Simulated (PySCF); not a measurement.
HO₃S, SMILES O=S(=O)=[OH+], charge +1. Atoms are numbered in the order given.

```xyz
5

O     -1.3700     0.6100     0.0000
S     -0.1007    -0.0845     0.0000
O      0.2544    -1.4806     0.0000
O      1.1927     0.8151     0.0000
H      0.9939     1.7959     0.0000
```
Charge +1, spin multiplicity 1.

Coordinates come from a PBE-D3(BJ)/def2-SVP optimisation. The isomer is the one that the SMILES or the coordinates give; other isomers of the formula were not compared.

Method: ωB97X/def2-TZVPD (PySCF).

Mulliken values depend strongly on the basis, most of all with diffuse functions as here. ESP charges are fitted to the potential on shells at 1.4 to 2.0 van der Waals radii. Atomic charges (e):

```json
[
 {"atom": "O1", "IAO": "-0.58", "meta-Löwdin": "-0.51", "Mulliken": "-0.23", "ESP fit": "-0.14"},
 {"atom": "S2", "IAO": "2.24", "meta-Löwdin": "2.06", "Mulliken": "1.25", "ESP fit": "1.01"},
 {"atom": "O3", "IAO": "-0.56", "meta-Löwdin": "-0.48", "Mulliken": "-0.20", "ESP fit": "-0.09"},
 {"atom": "O4", "IAO": "-0.57", "meta-Löwdin": "-0.51", "Mulliken": "-0.27", "ESP fit": "-0.25"},
 {"atom": "H5", "IAO": "0.46", "meta-Löwdin": "0.44", "Mulliken": "0.45", "ESP fit": "0.47"}
]
```
